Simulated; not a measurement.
Reaction (formal loss of a carbene): `CC1BC[SiH2]1` → `B1C[SiH2]C1` + `[CH2]` (triplet)

Program: an electronic-structure code. Geometries: PBE0-D4/def2-TZVP. ΔE: electronic, gas phase. CCSD(T)/CBS adds triple-zeta CCSD(T) − MP2 to the extrapolated MP2 energy (def2 sets, frozen cores). This one scheme is used for every species. Functionals use def2-TZVPP. Triplets are unrestricted, without spin–orbit coupling.

```csv
level,ΔE (eV)
LDA (SPW92),5.21
BLYP-D4,4.38
PBE-QIDH,4.41
revPBE,4.19
r2SCANh,4.16
r2SCAN0,4.14
SCS-MP2/def2-QZVPP,4.55
HF/CBS(def2),2.88
```

Problem. What does CCSD(T)/CBS give? (Best estimate.)

Solution. The program gave: +4.44 eV. The listed levels differ from it by 0.77, -0.06, -0.03, -0.25, -0.28, -0.30, 0.11, -1.56 eV.

Problem. What do rigid-rotor, harmonic-oscillator terms from PBE0-D4/def2-TZVP frequencies (298.15 K, 1 bar) make of the CCSD(T)/CBS value? (An estimate is asked.)

Solution. The program gave: ΔZPE = -0.30 eV, ΔH = +4.21 eV, ΔS = 162 J/(mol·K), ΔG = +3.71 eV. Open shells count their whole term as degenerate.

Largest T1 diagnostic among the species: 0.012.

From r2SCAN to r2SCAN0 (25 % exact exchange), in def2-TZVPP and without D4, ΔE moves by −0.04 eV. At CCSD(T), def2-SVP lies −0.14 eV from the extrapolated value and def2-TZVPP −0.11 eV.

CCSD(T)/CBS has its own doubt, a few kJ/mol and more with outer-core shells, so smaller differences from it don't rank the levels.

Wall-clock times of runs on species here (3 to 14 atoms): BLYP-D4/def2-TZVPP single point (3 runs), 0.45 to 4 s each; CCSD(T)/def2-SVP single point (3 runs), 0.46 to 6.5 s each; MP2/def2-QZVPP single point (2 runs), 39 to 54 s each; CCSD(T)/def2-TZVPP single point (3 runs), 1 s to 9.8 min each. They ran on 2 to 4 threads of various AMD EPYC and Arm Neoverse processors. The hosts were shared, so the times are rough. The program was a development build.
